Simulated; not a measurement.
Exchange energies: the exact (Fock) value of the Kohn-Sham orbitals and density-functional approximations, in hartree. Species: Al2+ [Ne] 3s1; Au [Xe] 4f14 5d10 6s1; Pt32+ [Kr] 4d10; Fr [Rn] 7s1. All-electron calculation, non-relativistic Kohn-Sham, r2SCAN, spin-polarised, spherical densities, point nucleus; meta-GGA in the generalised Kohn-Sham scheme. Program: a radial shooting solver on a logarithmic mesh with Libxc functionals. Every spin shell is full or empty, so the densities are truly spherical. Functionals are evaluated on that one density, not self-consistently.

| functional | Al2+ | Au | Pt32+ | Fr |
|---|---|---|---|---|
| exact | -17.6743 | -338.172 | -283.943 | -394.372 |
| LDA | -16.167 | -325.34 | -271.25 | -379.72 |
| PBE | -17.577 | -337.11 | -282.67 | -392.84 |
| revPBE | -17.666 | -337.40 | -283.09 | -393.15 |
| AM05 | -16.378 | -326.01 | -272.21 | -380.43 |
| SOGGA | -17.014 | -332.13 | -277.92 | -387.29 |
| G96 | -17.694 | -339.82 | -285.06 | -396.02 |
| EV93 | -17.963 | -336.54 | -282.95 | -392.05 |
| TPSS | -17.730 | -336.84 | -282.79 | -392.43 |
| Tao-Mo | -17.677 | -335.44 | -281.49 | -390.91 |

Cost: 4 timed runs behind this needed 0.1 to 0.32 s of wall time each, on one thread (processor not recorded).
